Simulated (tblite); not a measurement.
Species: C2H9BO3Si2.
Atom-mapped SMILES: `[OH:1][B:2]([OH:3])[Si@H:4]1[CH2:5][CH2:6][SiH2:7][O:8]1` (hydrogens: H9 on O1; H10 on O3; H11 on Si4; H12, H13 on C5; H14, H15 on C6; H16, H17 on Si7)

Computed with GFN2-xTB (tblite), gas phase: L-BFGS steps from a force-field or distance-geometry start until the largest atomic force falls under 0.01 eV/Å.

At the end of the run (lengths in Å): B2–O3 1.350, Si7–O8 1.632, O1–B2 1.361, Si4–O8 1.668, B2–Si4 1.966, Si4–C5 1.926, Si4–H11 1.474, Si4–O8–Si7 120.1°, B2–Si4–O8 104.9°, O3–B2–Si4 120.2°, B2–Si4–C5 119.9°, O1–B2–Si4–C5 -103°, B2–Si4–C5–C6 91°, Si4–C5–C6–Si7 30°, H10–O3–B2–O1 0°, H11–Si4–B2–O1 121°.

Question: These geometries were met on the way; a selection of coordinates is given. Order them by energy above the end point, lowest first.
A. B2–O3 1.481, Si7–O8 1.732, O1–B2 1.450, Si4–O8 1.720, B2–Si4 1.923, Si4–C5 1.887, Si4–H11 1.454, Si4–O8–Si7 99.8°, B2–Si4–O8 112.5°, O3–B2–Si4 120.7°, B2–Si4–C5 108.4°, O1–B2–Si4–C5 -154°, B2–Si4–C5–C6 119°, Si4–C5–C6–Si7 30°, H10–O3–B2–O1 -89°, H11–Si4–B2–O1 85°
B. B2–O3 1.347, Si7–O8 1.637, O1–B2 1.361, Si4–O8 1.665, B2–Si4 1.953, Si4–C5 1.912, Si4–H11 1.479, Si4–O8–Si7 114.2°, B2–Si4–O8 123.0°, O3–B2–Si4 111.1°, B2–Si4–C5 113.0°, O1–B2–Si4–C5 -171°, B2–Si4–C5–C6 123°, Si4–C5–C6–Si7 30°, H10–O3–B2–O1 7°, H11–Si4–B2–O1 68°
C. B2–O3 1.341, Si7–O8 1.635, O1–B2 1.370, Si4–O8 1.662, B2–Si4 1.920, Si4–C5 1.940, Si4–H11 1.512, Si4–O8–Si7 113.5°, B2–Si4–O8 124.2°, O3–B2–Si4 109.9°, B2–Si4–C5 111.7°, O1–B2–Si4–C5 -178°, B2–Si4–C5–C6 121°, Si4–C5–C6–Si7 32°, H10–O3–B2–O1 -8°, H11–Si4–B2–O1 64°
D. B2–O3 1.358, Si7–O8 1.627, O1–B2 1.337, Si4–O8 1.659, B2–Si4 1.942, Si4–C5 1.917, Si4–H11 1.500, Si4–O8–Si7 109.4°, B2–Si4–O8 116.4°, O3–B2–Si4 118.3°, B2–Si4–C5 108.9°, O1–B2–Si4–C5 -162°, B2–Si4–C5–C6 118°, Si4–C5–C6–Si7 29°, H10–O3–B2–O1 -76°, H11–Si4–B2–O1 78°
E. B2–O3 1.376, Si7–O8 1.649, O1–B2 1.360, Si4–O8 1.654, B2–Si4 1.984, Si4–C5 1.905, Si4–H11 1.474, Si4–O8–Si7 113.4°, B2–Si4–O8 116.4°, O3–B2–Si4 108.1°, B2–Si4–C5 111.3°, O1–B2–Si4–C5 -176°, B2–Si4–C5–C6 116°, Si4–C5–C6–Si7 30°, H10–O3–B2–O1 -36°, H11–Si4–B2–O1 58°

Answer: B (0.226 eV), C (0.370 eV), E (0.674 eV), D (1.122 eV), A (1.973 eV).

```tsv
step	E above end (eV)	rms distance from the end, all atoms (Å)	largest force (eV/Å)	rms shift of all bonds from the end (Å)
17	0.226	0.695	0.298	0.007
11	0.370	0.718	1.034	0.017
7	0.674	0.741	0.944	0.012
3	1.122	0.762	1.569	0.014
0	1.973	0.781	3.103	0.052
```

Rows stand in the order of the answer.

Timing: the GFN2-xTB geometry optimisation behind this (17 atoms in its input) took 0.86 s on one thread of Arm Neoverse V2, with a peak memory of 0.18 GiB. The host was shared with other jobs, which can slow a run.
